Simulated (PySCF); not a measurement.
C5H5In, singlet, at the geometry of the source list (core potentials on In).

Input for PySCF:
```python
from pyscf import gto, scf, dft

mol = gto.M(
    atom='''
In    1.501800    0.151700   -1.546400
C     0.369900   -1.040900    0.483500
C    -0.638200   -0.901100   -0.483900
C    -0.919200    0.469000   -0.623200
C    -0.083900    1.174800    0.257200
C     0.713800    0.241200    0.941200
H     0.727000   -1.974500    0.893000
H    -1.190700   -1.707400   -0.944100
H    -1.723600    0.891100   -1.207500
H    -0.135200    2.233100    0.466700
H     1.378200    0.463100    1.763700
''',
    basis='def2-sv(p)',
    ecp={'In': 'def2-sv(p)'},
    charge=0,
    spin=0,
    verbose=4,
)

mf = dft.RKS(mol)
mf.xc = 'r2scan'
mf = mf.density_fit(auxbasis='def2-universal-jkfit')
mf.kernel()
```

What does this run give for the nuclear repulsion energy, HOMO-LUMO gap, Mulliken (on the basis functions themselves) charges in atom order, dipole moment, number of basis functions?


| Property | Result |
|---|---|
| nuclear repulsion energy | 294.3126 Eh |
| HOMO-LUMO gap | 4.98 eV |
| Mulliken (on the basis functions themselves) charges in atom order | In1 0.26, C2 -0.15, C3 -0.15, C4 -0.15, C5 -0.15, C6 -0.15, H7 0.10, H8 0.10, H9 0.10, H10 0.10, H11 0.10 |
| dipole moment | 0.41 D |
| number of basis functions | 106 |
